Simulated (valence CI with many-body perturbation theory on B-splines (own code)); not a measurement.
## Level structure of Rg LXXI

Calculated by configuration interaction combined with many-body perturbation theory (CI+MBPT): five valence electrons over a frozen Dirac-Fock core [Kr], radial functions for each j: 7 s, 7 p, 8 d, 6 f, 4 g, 1 h, with the one-electron correlation potential Σ1, the two-electron term Σ2, the three-electron term Σ3, Breit, model QED; selected CI, second order for the rest, scaled by the run's own slope (own B-spline code, finite nucleus).

No measured spectrum was set against this ion. As an estimate, large intervals hold to a few tenths of a per cent, small ones and those within an open d or f shell to about a per cent. Excitations out of the core, of the other parity, are not computed and may begin above about 251 eV (a cautious bound); beyond it only levels of the ground parity were kept, without lifetimes. The start configuration was taken from a lighter ion of the sequence.

Levels 1 to 36 of 36, with energies above the lowest level, (4d3/2^4 4d5/2) J=5/2. "Leading %" is the weight of the configuration and term that name the level; weights of strongly mixed levels are sums over their largest components and can fall short. In the jj column 3d3/2^4 stands for four electrons in 3d with j = 3/2. Lifetimes count E1, E2, E3, M1 and M2 decay at the calculated energies, and are blank where another channel may lead or the interval is too uncertain; long ones can be off by a factor of two.

| No. | Configuration | Term | J | E (× 10³ cm⁻¹) | Leading % | Leading jj | Lifetime |
| --- | --- | --- | --- | --- | --- | --- | --- |
| 1 | 4d5 | 2D | 5/2 | 0.00 | 29 | 4d3/2^4 4d5/2 (99 %) |  |
| 2 | 4d5 | 6S | 5/2 | 1133.5 | 27 | 4d3/2^3 4d5/2^2 (99 %) | 24.8 ns |
| 3 | 4d5 | 4G | 7/2 | 1194.4 | 28 | 4d3/2^3 4d5/2^2 (100 %) | 58.1 ns |
| 4 | 4d5 | 2H | 11/2 | 1205.6 | 48 | 4d3/2^3 4d5/2^2 (100 %) |  |
| 5 | 4d5 | 4D | 3/2 | 1205.9 | 36 | 4d3/2^3 4d5/2^2 (100 %) | 29.1 ns |
| 6 | 4d5 | 2G | 9/2 | 1236.2 | 39 | 4d3/2^3 4d5/2^2 (100 %) | 26.0 μs |
| 7 | 4d5 | 2D | 5/2 | 1259.4 | 43 | 4d3/2^3 4d5/2^2 (99 %) | 2.29 μs |
| 8 | 4d5 | 2F | 7/2 | 1280.2 | 40 | 4d3/2^3 4d5/2^2 (100 %) | 1.46 μs |
| 9 | 4d5 | 2S | 1/2 | 1289.7 | 38 | 4d3/2^3 4d5/2^2 (99 %) | 8.36 μs |
| 10 | 4d5 | 2D | 3/2 | 1390.2 | 68 | 4d3/2^3 4d5/2^2 (99 %) | 575 ns |
| 11 | 4d5 | 6S | 5/2 | 2319.8 | 41 | 4d3/2^2 4d5/2^3 (99 %) |  |
| 12 | 4d5 | 4D | 7/2 | 2372.3 | 52 | 4d3/2^2 4d5/2^3 (100 %) |  |
| 13 | 4d5 | 4G | 11/2 | 2377.6 | 52 | 4d3/2^2 4d5/2^3 (100 %) |  |
| 14 | 4d5 | 4G | 9/2 | 2386.8 | 66 | 4d3/2^2 4d5/2^3 (100 %) |  |
| 15 | 4d5 | 2I | 13/2 | 2409.1 | 100 | 4d3/2^2 4d5/2^3 (100 %) |  |
| 16 | 4d5 | 4D | 1/2 | 2413.0 | 80 | 4d3/2^2 4d5/2^3 (100 %) |  |
| 17 | 4d5 | 4P | 3/2 | 2423.1 | 54 | 4d3/2^2 4d5/2^3 (99 %) |  |
| 18 | 4d5 | 2F | 5/2 | 2426.7 | 42 | 4d3/2^2 4d5/2^3 (100 %) |  |
| 19 | 4d5 | 2H | 9/2 | 2459.3 | 52 | 4d3/2^2 4d5/2^3 (100 %) |  |
| 20 | 4d5 | 2G | 7/2 | 2471.4 | 61 | 4d3/2^2 4d5/2^3 (100 %) |  |
| 21 | 4d5 | 2D | 3/2 | 2479.7 | 80 | 4d3/2^2 4d5/2^3 (99 %) |  |
| 22 | 4d5 | 4F | 5/2 | 2480.8 | 66 | 4d3/2^2 4d5/2^3 (100 %) |  |
| 23 | 4d5 | 4P | 1/2 | 2516.8 | 52 | 4d3/2^2 4d5/2^3 (98 %) |  |
| 24 | 4d5 | 2G | 7/2 | 2520.5 | 50 | 4d3/2^2 4d5/2^3 (99 %) |  |
| 25 | 4d5 | 2G | 9/2 | 2568.4 | 82 | 4d3/2^2 4d5/2^3 (100 %) |  |
| 26 | 4d5 | 2P | 3/2 | 2646.3 | 74 | 4d3/2^2 4d5/2^3 (99 %) |  |
| 27 | 4d5 | 2D | 5/2 | 2675.4 | 83 | 4d3/2^2 4d5/2^3 (99 %) |  |
| 28 | 4d5 | 4P | 5/2 | 3573.4 | 32 | 4d3/2 4d5/2^4 (99 %) |  |
| 29 | 4d5 | 2F | 7/2 | 3629.1 | 28 | 4d3/2 4d5/2^4 (100 %) |  |
| 30 | 4d5 | 2H | 11/2 | 3640.5 | 52 | 4d3/2 4d5/2^4 (100 %) |  |
| 31 | 4d5 | 4D | 3/2 | 3642.5 | 34 | 4d3/2 4d5/2^4 (100 %) |  |
| 32 | 4d5 | 2G | 9/2 | 3674.0 | 45 | 4d3/2 4d5/2^4 (99 %) |  |
| 33 | 4d5 | 2D | 5/2 | 3698.9 | 52 | 4d3/2 4d5/2^4 (99 %) |  |
| 34 | 4d5 | 2G | 7/2 | 3717.7 | 45 | 4d3/2 4d5/2^4 (99 %) |  |
| 35 | 4d5 | 2S | 1/2 | 3742.5 | 40 | 4d3/2 4d5/2^4 (99 %) |  |
| 36 | 4d5 | 2D | 3/2 | 3839.2 | 72 | 4d3/2 4d5/2^4 (99 %) |  |

The ionisation energy to 4d4 3P_0 of the next ion comes out as 5192.6 eV. All 36 levels together are meant to be complete up to 2022.7 × 10³ cm⁻¹.

Run time: the calculation behind this took 2.9 min of wall time on one thread of Intel Xeon at 2.3 GHz. The host was shared, so the time is rough.
